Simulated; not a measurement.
The numbers below are computed, except where a source is named.
The nobelium ion No3+, configuration [Rn] 5f13.

Level of theory: scalar-relativistic Kohn-Sham, SOGGA, spin-polarised, spherical densities, finite nucleus; open shells are filled with parallel spins first (spin-orbit coupling, left out, can overturn this in heavy ions); Fermi nuclear charge, rms radius 5.9 fm (estimated from 0.836 A^(1/3) + 0.57 fm) (a radial shooting solver on a logarithmic mesh with Libxc functionals).

Energy parts (hartree):
total: -36530.7162
kinetic: 45137.7833
electron-nucleus: -94399.2928
Hartree: 13292.2826
exchange-correlation: -561.4894

Orbitals (lengths in bohr, moments of r in powers of bohr; r(max) is where P^2 peaks; r(90%) holds 90 % of the orbital's charge):
\begin{tabular}{lrrrrr}
orbital & occ. & eigenvalue (hartree) & r(max) & <r^4> & r(90%) \\ \hline
1s up & 1 & -5509.564 & 0.006636 & 1.107e-07 & 0.0218 \\
1s down & 1 & -5509.564 & 0.006636 & 1.107e-07 & 0.0218 \\
2s up & 1 & -1074.385 & 0.04085 & 0.00001433 & 0.0765 \\
2s down & 1 & -1074.385 & 0.04085 & 0.00001433 & 0.0765 \\
2p up & 3 & -855.7029 & 0.03613 & 0.00001474 & 0.0770 \\
2p down & 3 & -855.7026 & 0.03613 & 0.00001474 & 0.0770 \\
3s up & 1 & -280.6452 & 0.1166 & 0.0005042 & 0.186 \\
3s down & 1 & -280.6394 & 0.1166 & 0.0005042 & 0.186 \\
3p up & 3 & -221.3211 & 0.1221 & 0.0006591 & 0.199 \\
3p down & 3 & -221.3149 & 0.1221 & 0.0006591 & 0.199 \\
3d up & 5 & -177.8443 & 0.1004 & 0.0005179 & 0.188 \\
3d down & 5 & -177.8393 & 0.1004 & 0.0005179 & 0.188 \\
4s up & 1 & -76.33491 & 0.2585 & 0.009691 & 0.386 \\
4s down & 1 & -76.33098 & 0.2585 & 0.009691 & 0.386 \\
4p up & 3 & -57.04239 & 0.2816 & 0.01432 & 0.427 \\
4p down & 3 & -57.03899 & 0.2816 & 0.01432 & 0.427 \\
4d up & 5 & -40.47604 & 0.2840 & 0.01752 & 0.450 \\
4d down & 5 & -40.47223 & 0.2840 & 0.01752 & 0.450 \\
4f up & 7 & -23.93555 & 0.2420 & 0.01738 & 0.451 \\
4f down & 7 & -23.92979 & 0.2420 & 0.01737 & 0.451 \\
5s up & 1 & -18.52681 & 0.5236 & 0.1542 & 0.768 \\
5s down & 1 & -18.50980 & 0.5235 & 0.1540 & 0.768 \\
5p up & 3 & -12.29426 & 0.5883 & 0.2658 & 0.881 \\
5p down & 3 & -12.27316 & 0.5882 & 0.2655 & 0.881 \\
5d up & 5 & -6.56273 & 0.6542 & 0.5046 & 1.04 \\
5d down & 5 & -6.53910 & 0.6540 & 0.5045 & 1.04 \\
5f up & 7 & -1.35697 & 0.7806 & 2.997 & 1.59 \\
5f down & 6 & -1.33473 & 0.7806 & 3.065 & 1.60 \\
6s up & 1 & -3.46572 & 1.091 & 3.609 & 1.69 \\
6s down & 1 & -3.44650 & 1.092 & 3.632 & 1.70 \\
6p up & 3 & -2.01351 & 1.332 & 9.534 & 2.16 \\
6p down & 3 & -2.00031 & 1.334 & 9.638 & 2.17 \\
\end{tabular}

The highest occupied level is 5f down at -36.320 eV. Spin moment in Bohr magnetons: 1.

Run time: the run behind this took 0.47 s of wall time on one thread (processor not recorded).
